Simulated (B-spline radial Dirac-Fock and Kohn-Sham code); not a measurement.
**Binding energies of Pu¹⁹⁺**

System: the Pu¹⁹⁺ ion, 1s2 2s2 2p6 3s2 3p6 3d10 4s2 4p6 4d10 4f14 5s2 5p6 5d7; nuclear rms radius 5.8948 fm (A = 244).

Input file task.json (cfg lists n, l and occupation; rrms is the nuclear radius in fm):

```json
{"items": [{
  "Z": 94,
  "q": 19,
  "cfg": [[1, 0, 2], [2, 0, 2], [2, 1, 6], [3, 0, 2], [3, 1, 6], [3, 2, 10], [4, 0, 2], [4, 1, 6], [4, 2, 10], [4, 3, 14], [5, 0, 2], [5, 1, 6], [5, 2, 7]],
  "A": 244,
  "rrms": 5.8948,
  "do": ["binding"]
}]}
```

Run with: `python xray_run.py task.json out`

Model: Dirac-Fock energy differences between relaxed states, corrected for Breit and QED terms. Program: a radial finite-basis atomic code. Electron correlation is not included. Energies are counted from the vacuum level. Not every subshell is listed.

All terms are in eV, carry their sign (relaxation lowers the binding energy) and add up to the binding energy; ⟨r⟩ is the mean radius of the orbital in the initial state.

```tsv
subshell	−ε (Koopmans)	relaxation	Gaunt	retardation	QED	binding energy	⟨r⟩ (bohr)
K (1s)	123091.5	-96.93	-573.03	55.57	-276.70	122200.4	0.013
L1 (2s)	23696.8	-54.36	-70.54	5.53	-46.42	23531.0	0.055
L2 (2p1/2)	22856.5	-60.31	-118.70	11.16	-4.11	22684.5	0.044
L3 (2p3/2)	18590.4	-53.84	-74.45	17.93	-6.17	18473.9	0.055
M1 (3s)	6406.3	-27.21	-14.19	1.13	-10.92	6355.1	0.142
M2 (3p1/2)	6024.4	-28.83	-23.78	1.83	-1.30	5972.3	0.134
M3 (3p3/2)	5025.4	-25.36	-14.46	3.67	-1.67	4987.6	0.152
M5 (3d5/2)	4227.8	-27.94	-7.55	1.16	0.25	4193.7	0.137
N1 (4s)	1987.5	-9.03	-3.42	0.28	-2.94	1972.4	0.308
N2 (4p1/2)	1812.9	-9.21	-5.75	0.43	-0.29	1798.1	0.306
N3 (4p3/2)	1545.2	-7.57	-3.20	0.91	-0.40	1534.9	0.342
N5 (4d5/2)	1217.4	-7.50	-1.16	0.20	0.10	1209.1	0.348
N6 (4f5/2)	851.0	-8.30	-0.10	-0.07	0.20	?	0.334
N7 (4f7/2)	838.0	-8.04	0.25	-0.07	0.15	830.3	0.339
O1 (5s)	742.8	-1.50	-0.90	0.08	-0.79	739.6	0.629
O2 (5p1/2)	668.6	-1.45	-1.44	0.10	-0.06	665.7	0.647
O3 (5p3/2)	598.3	-1.10	-0.79	0.24	-0.10	596.5	0.710
O4,5 (5d)	479.7	-0.90	-0.28	0.04	0.04	478.6	0.779
```

Task: Which binding energy belongs in the row of N6 (4f5/2)?

Result: 842.7 eV, the sum of the terms in that row (to rounding).

For the deepest level, K (1s), the Breit terms make up -0.423 % of the binding energy, QED -0.226 % and orbital relaxation -0.079 %.

Going to the tabulated ground configuration of the next ion removes an electron from O4,5 (5d), computed at 478.6 eV. NIST lists 474 ± 4 eV as the ionisation energy of this species (theoretical), -4.62 eV from the computed value. Where a p, d or f shell is open in either ion the computed value averages over both j values and all terms, while the table refers to the lowest levels; that difference holds spin-orbit splitting (largest in heavy or highly charged ions), term energies where several electrons share open shells, and correlation, and it can reach 10 % or more.
